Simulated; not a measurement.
Reaction (substitution at a C–C bond): `CCCC(C)=O` + `OB(O)[TeH]` → `CC[Te]B(O)O` + `CC(C)=O`

Calculated with an electronic-structure code (gas phase, PBE0-D4/def2-TZVP geometries, no zero-point term in ΔE). CCSD(T)/CBS adds triple-zeta CCSD(T) − MP2 to the extrapolated MP2 energy (def2 sets, frozen cores). DFT in def2-TZVPP. def2 core potentials past Kr. For Te outer-core shells are correlated without core-valence functions, which leaves a few kJ/mol of doubt a bond. One conformer a species, not always the lowest.

| species | ωB97X-V energy (Eh) |
| --- | --- |
| `CCCC(C)=O` | -271.80659 |
| `OB(O)[TeH]` | -445.24795 |
| `CC[Te]B(O)O` | -523.88573 |
| `CC(C)=O` | -193.17218 |

Question: Work out ΔE.

Answer: ΔE = (-523.88573) + (-193.17218) − (-271.80659) − (-445.24795) = -0.00337 Eh = -8.8 kJ/mol. CCSD(T)/CBS gives -16.5 kJ/mol.

Largest T1 diagnostic among the species: 0.013.

In def2-TZVPP, CCSD(T) changes the Hartree–Fock value by −8.1 kJ/mol (the triples alone add −2.3 kJ/mol) and MP2 changes it by −13.4 kJ/mol. From PBE to PBE0 (25 % exact exchange), in def2-TZVPP and without D4, ΔE moves by +3.9 kJ/mol.

Wall-clock times of runs on species here: PBE0-D4/def2-TZVP vibrational analysis (2 runs), 92 s to 2.3 min each. They ran on 2 threads (processor not recorded). Development build of the program.
